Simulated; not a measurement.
Question: The mean radii <r> (bohr) of the occupied orbitals of an atom or ion are listed with their occupations. Calculated with a radial shooting solver on a logarithmic mesh with Libxc functionals: Dirac Kohn-Sham, BLYP, spin-unpolarised, spherical densities, finite nucleus; Fermi nuclear charge, rms radius of each element as measured or else 0.836 A^(1/3) + 0.57 fm.

| orbital | occ. | <r> |
|---|---|---|
| 1s1/2 | 2 | 0.01220 |
| 2s1/2 | 2 | 0.05029 |
| 2p1/2 | 2 | 0.04022 |
| 2p3/2 | 4 | 0.05145 |
| 3s1/2 | 2 | 0.1312 |
| 3p1/2 | 2 | 0.1226 |
| 3p3/2 | 4 | 0.1425 |
| 3d3/2 | 4 | 0.1223 |
| 3d5/2 | 6 | 0.1280 |
| 4s1/2 | 2 | 0.2808 |
| 4p1/2 | 2 | 0.2773 |
| 4p3/2 | 4 | 0.3135 |
| 4d3/2 | 4 | 0.3056 |
| 4d5/2 | 6 | 0.3157 |
| 4f5/2 | 6 | 0.2945 |
| 4f7/2 | 8 | 0.2991 |
| 5s1/2 | 1 | 0.5284 |

Name the element and its charge. Open shells, if any, fill j = l - 1/2 first.

Answer: Z = 99, einsteinium, charge +38: Es38+ in [Kr] 4d10 4f14 5s1. The 1s radius gives Z: for a bare nucleus <r> = (2 gamma + 1)/(2Z) with gamma = sqrt(1 - (Z/c)^2), 0.01203 bohr for Z = 99, and screening makes it slightly larger (0.01220 here). The occupations add up to 61, and the charge is Z minus that.

Run time: the run behind this took 0.11 s (wall time) on one thread (processor not recorded).
